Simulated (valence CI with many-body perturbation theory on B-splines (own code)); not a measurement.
**Level structure of Fr⁸¹⁺**

Computed by configuration interaction combined with many-body perturbation theory (CI+MBPT): four valence electrons over a frozen Dirac-Fock core [He], radial functions for each j: 11 s, 11 p, 9 d, 7 f, 5 g, 2 h, 1 i, with the one-electron correlation potential Σ1 (screened to all orders), the two-electron term Σ2, the three-electron term Σ3, Breit, model QED; selected single and double excitations, second order for the rest (own B-spline code, finite nucleus).

No measured spectrum was set against this ion. As an estimate, large intervals hold to a few tenths of a per cent, small ones and those within an open d or f shell to about a per cent. Among the levels kept, up to 280 cm⁻¹ of a level comes from second order outside the variational space, and about a tenth of that is noise between levels of different J, which matters for small intervals.

Levels 1 to 45 of 104, with energies above the lowest level, (2s^2 2p1/2^2) J=0. "Leading %" is the weight of the configuration and term that name the level; weights of strongly mixed levels are sums over their largest components and can fall short. In the jj column 3d3/2^4 stands for four electrons in 3d with j = 3/2. Lifetimes count E1, E2, E3, M1 and M2 decay at the calculated energies, and are blank where another channel may lead or the interval is too uncertain; long ones can be off by a factor of two.

```csv
No.,Configuration,Term,J,E (eV),Leading %,Lifetime,Leading jj
1,2s2.2p2,3P,0,0,68,,2s^2 2p1/2^2 (100 %)
2,2s2.2p2,3P,1,3035,100,6.10 ps,2s^2 2p1/2 2p3/2 (100 %)
3,2s2.2p2,1D,2,3052,66,562 ps,2s^2 2p1/2 2p3/2 (100 %)
4,2s.2p3,3P°,2,3434,49,19.3 ps,2s 2p1/2^2 2p3/2 (100 %)
5,2s.2p3,1P°,1,3544,32,15.2 fs,2s 2p1/2^2 2p3/2 (100 %)
6,2s2.2p2,3P,2,6127,65,1.65 ps,2s^2 2p3/2^2 (99 %)
7,2s2.2p2,1S,0,6207,67,1.55 ps,2s^2 2p3/2^2 (99 %)
8,2s.2p3,5S°,2,6436,51,62.8 fs,2s 2p1/2 2p3/2^2 (100 %)
9,2s.2p3,3D°,3,6482,100,66.5 fs,2s 2p1/2 2p3/2^2 (100 %)
10,2s.2p3,3P°,0,6569,100,19.7 fs,2s 2p1/2 2p3/2^2 (100 %)
11,2s.2p3,3S°,1,6597,54,9.94 fs,2s 2p1/2 2p3/2^2 (100 %)
12,2s.2p3,1D°,2,6604,74,10.1 fs,2s 2p1/2 2p3/2^2 (100 %)
13,2s.2p3,3P°,1,6610,65,18.3 fs,2s 2p1/2 2p3/2^2 (100 %)
14,2p4,3P,2,7026,67,10.4 fs,2p1/2^2 2p3/2^2 (99 %)
15,2p4,1S,0,7108,65,9.77 fs,2p1/2^2 2p3/2^2 (99 %)
16,2s.2p3,3P°,2,9603,51,20.4 fs,2s 2p3/2^3 (100 %)
17,2s.2p3,1P°,1,9712,35,8.35 fs,2s 2p3/2^3 (100 %)
18,2p4,3P,1,10086,100,6.73 fs,2p1/2 2p3/2^3 (100 %)
19,2p4,1D,2,10104,67,6.87 fs,2p1/2 2p3/2^3 (100 %)
20,2p4,3P,0,13218,66,5.07 fs,2p3/2^4 (100 %)
21,2s2.2p.3s,3P°,0,15392,100,1.85 fs,2s^2 2p1/2 3s (100 %)
22,2s2.2p.3s,3P°,1,15396,67,1.56 fs,2s^2 2p1/2 3s (100 %)
23,2s2.2p.3p,3D,1,15507,74,113 fs,2s^2 2p1/2 3p1/2 (100 %)
24,2s2.2p.3p,3P,0,15573,67,66.1 fs,2s^2 2p1/2 3p1/2 (99 %)
25,2s.2p2.3s,5P,1,15763,39,1.85 fs,2s 2p1/2^2 3s (100 %)
26,2s.2p2.3s,3P,0,15813,67,1.96 fs,2s 2p1/2^2 3s (99 %)
27,2s.2p2.3p,3P°,1,15889,33,921 as,2s 2p1/2^2 3p1/2 (100 %)
28,2s.2p2.3p,3P°,0,15891,54,83.9 fs,2s 2p1/2^2 3p1/2 (100 %)
29,2s2.2p.3p,3D,2,16433,51,58.8 fs,2s^2 2p1/2 3p3/2 (100 %)
30,2s2.2p.3p,3P,1,16434,49,75.9 fs,2s^2 2p1/2 3p3/2 (100 %)
31,2s2.2p.3d,3F°,2,16512,75,1.91 fs,2s^2 2p1/2 3d3/2 (100 %)
32,2s2.2p.3d,3D°,1,16540,50,220 as,2s^2 2p1/2 3d3/2 (100 %)
33,2s2.2p.3d,3P°,2,16748,45,348 as,2s^2 2p1/2 3d5/2 (94 %)
34,2s2.2p.3d,3F°,3,16754,45,334 as,2s^2 2p1/2 3d5/2 (100 %)
35,2s.2p2.3p,3P°,2,16808,36,4.98 fs,2s 2p1/2^2 3p3/2 (94 %)
36,2s.2p2.3p,3D°,1,16813,29,1.07 fs,2s 2p1/2^2 3p3/2 (100 %)
37,2s.2p2.3d,3D,1,16885,48,2.05 fs,2s 2p1/2^2 3d3/2 (100 %)
38,2s.2p2.3d,3D,2,16891,30,1.79 fs,2s 2p1/2^2 3d3/2 (100 %)
39,2s.2p2.3d,3D,3,17117,39,335 as,2s 2p1/2^2 3d5/2 (100 %)
40,2s.2p2.3d,3D,2,17138,26,338 as,2s 2p1/2^2 3d5/2 (100 %)
41,2s2.2p.3s,3P°,2,18500,99,2.47 fs,2s^2 2p3/2 3s (99 %)
42,2s2.2p.3s,1P°,1,18511,66,1.29 fs,2s^2 2p3/2 3s (99 %)
43,2s2.2p.3p,3P,1,18640,50,54.7 fs,2s^2 2p3/2 3p1/2 (98 %)
44,2s2.2p.3p,3D,2,18641,48,60.2 fs,2s^2 2p3/2 3p1/2 (98 %)
45,2s.2p2.3s,5P,2,18765,83,2.93 fs,2s 2p1/2 2p3/2 3s (99 %)
```

The ionisation energy to 2s2.2p 2P°_1/2 of the next ion comes out as 27066 eV (NIST: 27060 ± 160 eV (theoretical)). All 104 levels together are meant to be complete up to 20074 eV.

Cost: the calculation behind this needed 3.3 min of wall time on one thread of Arm Neoverse V2. The host was shared, so the time is rough.
